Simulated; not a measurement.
The numbers below are computed, except where a source is named.
Code: a radial shooting solver on a logarithmic mesh with Libxc functionals. Model: Dirac Kohn-Sham, LDA (Slater exchange, Perdew-Wang correlation), spin-unpolarised, spherical densities, finite nucleus; open shells are shared between the two j in proportion to 2j + 1; Fermi nuclear charge, rms radius of each element as measured or else 0.836 A^(1/3) + 0.57 fm. Each species is in its NIST ground configuration. Rank Mo+, Cr+, Sg+, W+ by mean radius of the outermost orbital (bohr), largest first.

Answer. W+ 2.94, Sg+ 2.79, Mo+ 1.90, Cr+ 1.42.

Time and hardware: 8 timed runs behind this took 0.08 to 0.22 s of wall time each (median 0.15 s), on one thread (processor not recorded).
